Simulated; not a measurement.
Input (r2SCAN0/def2-TZVPD):

Input:
```yaml
crystal:
  periodic: [false, false, false]
  atoms:
    - {symbol: In, position_ang: [-0.00000000, -0.00000000, -2.01938987]}
    - {symbol: O, position_ang: [0.00000000, 0.00000000, 0.00000000]}
    - {symbol: In, position_ang: [0.00000000, 0.00000000, 2.01938987]}
basis:
  gaussian:
    orbitals: def2-TZVPD
hamiltonian:
  xc: {name: r2SCAN0}
total_charge: 1
magnetization: {spin_polarized: true, initial_magnetization: 1}
output: {forces: true}
```

Output:

```
Functional definition: r2SCAN0
integrals: 0.08 GiB planned
1210 factors; their error is unknown
mean field: 0.97 GiB planned
mean field evaluation 1: about -12360.6605 eV, gradient 8.9e1 eV
mean field evaluation 2: about -12143.2588 eV, gradient 1.6e2 eV
mean field evaluation 4: about -12388.3204 eV, gradient 2.5e1 eV
mean field evaluation 8: about -12390.6773 eV, gradient 3.7e-1 eV
mean field evaluation 16: about -12390.7806 eV, gradient 2.0e-4 eV
mean field -12390.78058396 eV, -455.3527876880 hartree, gradient 5.0e-5 eV, S^2 0.771640; 1 other end points of the search recorded, 0 dependent functions left out
the calculation of the forces begins
reference -12390.78059574 eV, -455.3527881207 hartree; 25, 24 occupied and 127, 128 virtual orbitals, 1210 factors
Total energy: -12390.78059574 eV, -455.3527881207 hartree
Atom 0 at    -0.000000    -0.000000    -2.019390 Å, force    -0.000000    -0.000000     0.434638 eV/Å
Atom 1 at     0.000000     0.000000     0.000000 Å, force     0.000000    -0.000000    -0.000000 eV/Å
Atom 2 at     0.000000     0.000000     2.019390 Å, force     0.000000     0.000000    -0.434638 eV/Å
Dipole moment:    -0.000000    -0.000000     0.000000 e Å
```
